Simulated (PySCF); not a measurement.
## NMR problem set

Theoretical values (PySCF 2.14.0 with density-fitted response routines): structure optimised with GFN2-xTB, GIAO PBE0/pcSseg-1 shieldings. Relativity neglected, a single conformation, isolated molecule, equivalent nuclei averaged.

References, each an isolated molecule treated in the same way: ¹H, ¹³C vs TMS. Where no couplings were computed, multiplicities follow the n + 1 count of equivalent neighbours, and m marks all less simple cases (inequivalent or close neighbours, rings, F or P nearby). Acid and N–H amide carbonyl carbons lie up to 10 ppm further downfield in solution (hydrogen bonding). Shifts are as computed. Against solution values, carbons near 30 ppm lie about +3 ppm off and those near 130 ppm about +5 ppm. Of 1211 compounds with measured shifts, 218 miss one by over three times the rms of a fit or turn the order of signals round; such compounds aren't used in these exercises. OH and NH positions are gas-phase values without hydrogen bonding to other molecules.

Question: C₂H₁₁NOSi₄. ¹H NMR (500 MHz, computed): δ 5.35 (m, 1H), 4.66 (br s, 1H), 4.30 (m, 1H), 4.28 (m, 2H), 4.19 (m, 2H), 3.96 (m, 1H), 2.13 (s, 3H). ¹³C{¹H} NMR (computed): δ 180.6 (C), 24.4 (CH3). Identify the compound.

Answer: `[SiH2]1[SiH](NC(C)=O)[SiH2][SiH2]1`. Rings plus π bonds: 2 (1 ring in the answer). 2 carbon signals for 2 carbons: no two carbons are equivalent. Carbon types of the structure: 1 × C, 1 × CH3, leaving 8 H on heteroatoms. δC 180.6: amide carbonyl carbon; it is a carbonyl in resonance with an O or N lone pair, the region of acids, esters and amides. δC 24.4: methyl carbon α to a carbonyl; α to the electron-withdrawing carbonyl group. δH 4.66: hydrogen on an amide-type nitrogen; exchangeable; this is the value without hydrogen bonding to other molecules. δH 2.13: hydrogen on a methyl carbon α to a carbonyl; α to C=O.

This is the structure that produced the data.

Question: C₄H₈O₄Si. ¹H NMR (500 MHz, computed): δ 4.92 (s, 2H), 3.98 (s, 3H), 2.21 (s, 3H). ¹³C{¹H} NMR (computed): δ 187.1 (C), 176.5 (C), 52.9 (CH3), 23.7 (CH3). What is it?

Answer: `COC(=O)[SiH2]OC(C)=O`. Rings plus π bonds: 2 (no ring in the answer). 4 carbon signals for 4 carbons: no two carbons are equivalent. Carbon types of the structure: 2 × C, 2 × CH3, leaving 2 H on heteroatoms. δC 187.1, 176.5: carbonyl carbon. δC 52.9: methyl carbon bonded to O; the inductive effect lowers its shielding. δH 3.98: hydrogen on a methyl carbon bonded to O; its carbon carries O, hence the downfield position. δH 2.21: hydrogen on a methyl carbon α to a carbonyl; α to C=O.

The shifts were computed for this structure.

Run times: of two timed runs behind this (PBE0/pcSseg-1 NMR shielding; inputs of 17 to 19 atoms), the shorter took 45 s of wall time and the longer 2.2 min, on one thread of Arm Neoverse V2 (where recorded). Some hosts were shared, so the times are rough.
